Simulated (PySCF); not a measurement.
# Ions at one geometry of [Ac(CO)]3+

PySCF 2.14.0, RKS PBE0, Ac Stuttgart RSC 1997 with ECP60, C def2-SVP, O def2-SVP; non-relativistic Hamiltonian with scalar-relativistic core potentials where named; density fitting; no spin-orbit coupling; singlets restricted, open shells unrestricted. The geometry is relaxed for charge +3, singlet, vacuum:

```xyz
3

Ac    0.0000    0.0000   -0.5376
C     0.0000    0.0000    2.2777
O     0.0000    0.0000    3.3896
```

Energies count from the relaxed state; an electron taken off or put on is at rest in vacuum. Charges and spins are Mulliken's.

```json
{"state": "charge +3, singlet, vacuum", "energy (eV)": "0.00", "spin squared": "0.00", "charge on Ac1 (e)": "2.71", "spin on Ac1 (e)": "0.00", "dipole about the centre of mass (D)": "0.95"}
{"state": "charge +2, doublet, vacuum", "energy (eV)": "-16.63", "spin squared": "0.75", "charge on Ac1 (e)": "1.85", "spin on Ac1 (e)": "0.92", "dipole about the centre of mass (D)": "2.08"}
```

Question: What does the state charge +4, doublet, vacuum give?

Answer: energy (eV) 30.24, spin squared 0.76, charge on Ac1 (e) 2.95, spin on Ac1 (e) 0.05, dipole about the centre of mass (D) 8.43.

With an electron taken off (doublet) the charges change, summed by element, by Ac +0.24 e, C +0.44 e, O +0.32 e. The vertical ionisation energy is 30.24 eV, against −ε(HOMO) = 27.22 eV of the relaxed state. The level lies 3.0 eV too high, as is usual for semilocal functionals and global hybrids, which keep a self-interaction error.

With an electron put on (doublet) the charges change, summed by element, by Ac -0.85 e, C -0.03 e, O -0.11 e. The vertical electron affinity is 16.63 eV, against −ε(LUMO) = 18.84 eV of the relaxed state.

Open shells may have lower solutions than those found.

Timing: 4 timed runs behind this (inputs of 3 atoms) needed 2.7 to 28 s of wall time each, on 2 threads of Arm Neoverse V2. The hosts were shared with other jobs, which can slow a run.
